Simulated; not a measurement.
Reactions of CH9NSi2 (`N[SiH2]C[SiH3]`).

Gas-phase electronic energies from the program, PBE0-D4/def2-TZVP geometries. CCSD(T)/CBS is the MP2 limit (def2-TZVPP, def2-QZVPP) plus CCSD(T) − MP2 in def2-TZVPP, frozen cores. This one scheme is used for every species. DFT in def2-TZVPP. def2 core potentials past Kr. For Ga, Ge, I, In outer-core shells are correlated without core-valence functions, which leaves a few kJ/mol of doubt a bond. Scalar relativity is left out up to krypton. One conformer a species, not always the lowest. Close contacts that the SMILES don't draw, and that count in the energies: O···B 1.66 Å in `BC(O)O`; H···Al 1.90 Å in `[OH][Al]1[CH2][CH]1[SiH3]`.

```tsv
reaction	PBE-D4 (kJ/mol)	r2SCAN-D4 (kJ/mol)	B2PLYP (kJ/mol)	HF/CBS(def2) (kJ/mol)	CCSD(T)/CBS(def2) (kJ/mol)
`N[SiH2]C[SiH3]` + H–F → `N[SiH2]CF` + SiH₄	109	110	105	90	122
`N[SiH2]C[SiH3]` + `[SH][GaH2]` → `[SiH3]C[S][GaH2]` + `N[SiH3]`	66	73	70	75	69
`N[SiH2]C[SiH3]` + `[SiH3][CH2][InH2]` → `[SiH3][SiH2][CH2][InH2]` + `C[SiH2]N`	-15	-8	3	19	-5
`N[SiH2]C[SiH3]` + `BC(O)O` → `BC(O)[SiH3]` + `N[SiH2]CO`	60	65	62	51	62
`N[SiH2]C[SiH3]` + `[OH][GeH3]` → `N[SiH2][O][GeH3]` + `C[SiH3]`	-106	-117	-124	-140	-118
`N[SiH2]C[SiH3]` → `C[SiH2]N[SiH3]`	-45	-51	-55	-64	-52
`N[SiH2]C[SiH3]` + `[CH3][In]([NH2])[OH]` → `[CH3][In]([NH2])[O][SiH3]` + `C[SiH2]N`	-93	-106	-112	-132	-108
`N[SiH2]C[SiH3]` + HI → `[SiH3]C[SiH2]I` + NH₃	-49	-45	-41	-37	-48
`N[SiH2]C[SiH3]` + `C=COCC` → `CCO[SiH2]N` + `C=CC[SiH3]`	-93	-99	-110	-123	-111
`N[SiH2]C[SiH3]` + `[OH][Al]1[CH2][CH]1F` → `[OH][Al]1[CH2][CH]1[SiH3]` + `N[SiH2]CF`	-3	-5	4	12	-1
```

Largest T1 diagnostic: 0.015, for `[CH3][In]([NH2])[OH]`.

Wall times of runs on species here (2 to 14 atoms): PBE-D4/def2-TZVPP single point (27 runs), 0.2 to 6 s each on 2 to 4 threads, plus one NVIDIA H100 GPU for one of the runs; PBE0-D4/def2-TZVP vibrational analysis (22 runs), 1.2 s to 5.2 min each on 2 to 4 threads, plus one NVIDIA H100 GPU for one of the runs. They ran on various AMD EPYC, Arm Neoverse and Intel Xeon processors (where recorded). Some hosts and some GPUs were shared, and the program was a development build.
